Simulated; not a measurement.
A set of 12 reactions (hydrolysis), with CCSD(T)/CBS values in kJ/mol:

| reaction | ΔE |
| --- | --- |
| `[NH2][Nb](=[O])([OH])[Cl]` + H₂O → `[O]=[Nb]([OH])([OH])[Cl]` + NH₃ | -48.6 |
| `CC(F)(F)CF` + H₂O → `CC(O)(F)CF` + H–F | -7.8 |
| `C/C(F)=[CH]/[GeH3]` + H₂O → `O/C(F)=[CH]\[GeH3]` + CH₄ | 21.8 |
| `C[O][Mg][Cl]` + H₂O → `C[O][Mg][OH]` + HCl | 84.7 |
| `[CH3][GeH2][SeH]` + H₂O → `[OH][GeH2][SeH]` + CH₄ | -40.0 |
| `FB1CO1` + H₂O → `OB1CO1` + H–F | 7.1 |
| `CCOBF` + H₂O → `CCOBO` + H–F | 13.9 |
| `C=C[SiH2][SiH](F)F` + H₂O → `C=C[SiH2]O` + `F[SiH2]F` | -100.3 |
| `CN(C)[Si]O` + H₂O → `O[Si]O` + `CNC` | -37.5 |
| `CNC[AsH2]` + H₂O → `OC[AsH2]` + CH₃NH₂ | 40.2 |
| `N=[C](Cl)[GeH3]` + H₂O → `N=C(O)Cl` + GeH₄ | 10.1 |
| `C[SiH2][SiH2][SeH]` + H₂O → `O[SiH2][SeH]` + `C[SiH3]` | -87.3 |

Computed with an electronic-structure code on PBE0-D4/def2-TZVP structures; ΔE is electronic, products minus reactants. CBS: MP2 limit from def2 TZ/QZ plus the TZ coupled-cluster correction, frozen cores. This one scheme is used for every species. Double bonds are as drawn, so ΔE can hold a change between cis and trans. DFT in def2-TZVPP. B3LYP here is the variant with VWN-RPA as its local correlation; programs differ in this. Elements past krypton have def2 core potentials. For As, Ge, Mg, Nb, Se outer-core shells are correlated without core-valence functions, which leaves a few kJ/mol of doubt a bond. Scalar relativity is left out up to krypton. Each species was taken in one conformer, which may not be the lowest.

Question: Give the mean, mean absolute and largest difference (level minus CCSD(T)/CBS, kJ/mol) for: r2SCAN-D4, PBE0-D4, B3LYP-D4, ωB97X-V, ωB97M-V, B2PLYP, r2SCAN, HF/def2-TZVPP, SCS-MP2/def2-TZVPP, CCSD/def2-TZVPP, MP2/def2-QZVPP, SCS-MP2/def2-QZVPP, HF/CBS(def2), MP2/CBS(def2). (Estimate.)

Answer: the program gave:
```csv
level,mean,mean absolute,largest
r2SCAN-D4,-5.2,7.4,-24.3
PBE0-D4,-1.0,7.1,-20.4
B3LYP-D4,-4.2,6.0,-15.9
ωB97X-V,-5.3,6.7,-21.3
ωB97M-V,-5.2,6.4,-17.1
B2PLYP,-6.6,8.1,-15.6
r2SCAN,-5.9,8.1,-25.2
HF/def2-TZVPP,-10.9,17.7,-30.6
SCS-MP2/def2-TZVPP,-5.0,5.3,-14.8
CCSD/def2-TZVPP,-3.5,4.1,-8.6
MP2/def2-QZVPP,-1.3,3.1,-9.3
SCS-MP2/def2-QZVPP,-3.5,3.8,-13.1
HF/CBS(def2),-10.8,17.9,-32.0
MP2/CBS(def2),-0.2,3.3,-7.4
```

The largest T1 diagnostic in the set is 0.022, for `[O]=[Nb]([OH])([OH])[Cl]` (customary mark 0.02).

CCSD(T)/CBS is a level of theory with its own doubt, and the functionals carry their triple-zeta basis error, so these figures describe this set and don't rank the functionals.

Wall times of runs on species here (2 to 12 atoms): PBE0-D4/def2-TZVPP single point (34 runs), 0.15 to 5.5 s each on 2 to 4 threads, plus one NVIDIA H100 GPU for one of the runs; wB97X-V/def2-TZVPP single point (34 runs), 0.4 to 16 s each on 2 to 4 threads, plus one NVIDIA H100 GPU for one of the runs; PBE0-D4/def2-TZVP relaxation (34 runs), 0.65 s to 2.2 min each on 2 to 4 threads, plus one NVIDIA H100 GPU for one of the runs; PBE0-D4/def2-TZVP vibrational analysis (30 runs), 0.8 s to 4.5 min each on 2 to 4 threads. They ran on various AMD EPYC, Arm Neoverse and Intel Xeon processors (where recorded). Some hosts and some GPUs were shared, so the times are rough. The program was a development build.
